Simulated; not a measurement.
Consider the redistribution: `CB[SiH2]C` + `NB1B[SiH2]1` → `C[SiH2]BN` + `CB1B[SiH2]1`.

Isolated molecules relaxed with PBE0-D4/def2-TZVP; ΔE leaves out vibrations. CCSD(T)/CBS adds triple-zeta CCSD(T) − MP2 to the extrapolated MP2 energy (def2 sets, frozen cores). DFT in def2-TZVPP. Each species was taken in one conformer, which may not be the lowest.

| level | ΔE (eV) |
| --- | --- |
| r2SCAN | -0.48 |
| SCS-MP2/def2-TZVPP | -0.47 |

Q: What does CCSD(T)/CBS give? (An estimate is asked.)

A: Computed: -0.49 eV. The listed levels differ from it by 0.01, 0.02 eV.

Largest T1 diagnostic among the species: 0.015.

From PBE to PBE0 (25 % exact exchange), in def2-TZVPP and without D4, ΔE moves by +0.03 eV. In def2-TZVPP, CCSD(T) changes the Hartree–Fock value by −0.20 eV (the triples alone add −0.04 eV) and MP2 changes it by −0.22 eV.

CCSD(T)/CBS has its own doubt, a few kJ/mol and more with outer-core shells, so smaller differences from it don't rank the levels.

Wall-clock times of runs on species here (9 to 13 atoms): PBE0-D4/def2-TZVPP single point (4 runs), 2 to 4.2 s each on 2 to 4 threads; PBE0-D4/def2-TZVP vibrational analysis (3 runs), 89 s to 3.2 min each on 2 threads. The processor was Arm Neoverse V2. The hosts were shared, and the program was a development build.
